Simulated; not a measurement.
Reactions of `C[SiH]1C=N1`.

Gas-phase electronic energies from the program, PBE0-D4/def2-TZVP geometries. CBS: MP2 limit from def2 TZ/QZ plus the TZ coupled-cluster correction, frozen cores. This one scheme is used for every species, atoms too. Open shells (•) are unrestricted, without spin–orbit coupling. Spin–orbit coupling would lower the free atoms: a little for C, Si. Elements past krypton have def2 core potentials. For Mo outer-core shells are correlated without core-valence functions, so the limit isn't a true one: a few kJ/mol of doubt a bond, and 10 to 20 or more in all where bonds break to atoms. Each species was taken in one conformer, which may not be the lowest.

**Question.** Order these by ΔE at CCSD(T)/CBS, lowest first. (An estimate is asked.)
A. `C[SiH]1C=N1` + H–F → `F[SiH]1C=N1` + CH₄
B. `C[SiH]1C=N1` → `C#C[SiH2]N`
C. `C[SiH]1C=N1` → `C#CN[SiH3]`
D. `C[SiH]1C=N1` + `C[O][Mo](=[O])(=[O])[F]` → `CO[SiH]1C=N1` + `[CH3][Mo](=[O])(=[O])[F]`
E. `C[SiH]1C=N1` → 2 C• + 5 H• + N• + Si•
F. `C[SiH]1C=N1` → `N=C1C[SiH2]1`

**Answer.** A (-129.9 kJ/mol), B (-58.5 kJ/mol), D (+18.8 kJ/mol), C (+40.4 kJ/mol), F (+102.0 kJ/mol), E (+3368.5 kJ/mol).

Largest T1 diagnostic: 0.025, for `[CH3][Mo](=[O])(=[O])[F]`.

Wall times of runs on species here (2 to 10 atoms): PBE0-D4/def2-TZVP relaxation (10 runs), 0.76 to 48 s each; PBE0-D4/def2-TZVP vibrational analysis (9 runs), 1.2 s to 2.8 min each. They ran on 2 to 4 threads of various AMD EPYC, Arm Neoverse and Intel Xeon processors (where recorded). Some hosts were shared, and the program was a development build.
